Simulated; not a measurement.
All-electron atom: Sg27+ in [Kr] 4d10 4f14 5s2 5p(1/2: 2, 3/2: 3) 5d10 6s2 (not the ground configuration). Calculated with a radial shooting solver on a logarithmic mesh with Libxc functionals: Dirac Kohn-Sham, PBE, spin-unpolarised, spherical densities, finite nucleus; Fermi nuclear charge, rms radius 5.97 fm (estimated from 0.836 A^(1/3) + 0.57 fm).

Normalised radial functions P(r) = r R(r) (large component), r in bohr:

r	5s1/2	5d5/2	6s1/2
0.00186	0.3355	0.0002	0.2047
0.002442	0.3630	0.0005	0.2214
0.00323	0.3789	0.0010	0.2311
0.00424	0.3735	0.0021	0.2277
0.005566	0.3367	0.0044	0.2051
0.007306	0.2567	0.0092	0.1562
0.009589	0.1244	0.0187	0.0753
0.01269	-0.0656	0.0378	-0.0408
0.01665	-0.2807	0.0724	-0.1720
0.02186	-0.4710	0.1331	-0.2876
0.02869	-0.5469	0.2311	-0.3326
0.03796	-0.4009	0.3759	-0.2412
0.04983	-0.0062	0.5408	0.0021
0.06541	0.4991	0.6641	0.3094
0.08585	0.7673	0.6264	0.4632
0.1127	0.4376	0.3053	0.2422
0.1491	-0.4472	-0.3005	-0.3061
0.1957	-1.0633	-0.8406	-0.6300
0.2569	-0.6025	-0.8315	-0.2289
0.3372	0.7319	-0.0563	0.6073
0.4461	1.7108	1.0429	0.7933
0.5856	1.4916	1.5433	-0.1706
0.7686	0.6956	1.1840	-1.2260
1.009	0.1695	0.5149	-1.2277
1.324	0.0190	0.1179	-0.5492
1.752	0.0007	0.0111	-0.1019
2.3	0.0000	0.0004	-0.0073

5s1/2: eigenvalue -1267.7 eV, 4 radial nodes at r = 0.0116, 0.0500, 0.131, 0.293 bohr, <r> = 0.493 bohr, 90 % of the charge inside 0.690 bohr. 5d5/2: eigenvalue -844.77 eV, 2 radial nodes at r = 0.131, 0.342 bohr, <r> = 0.609 bohr, 90 % of the charge inside 0.865 bohr. 6s1/2: eigenvalue -665.24 eV, 5 radial nodes at r = 0.0116, 0.0497, 0.129, 0.277, 0.564 bohr, <r> = 0.868 bohr, 90 % of the charge inside 1.20 bohr.

Cost: the calculation behind this took 0.34 s (wall time) on one thread (processor not recorded).
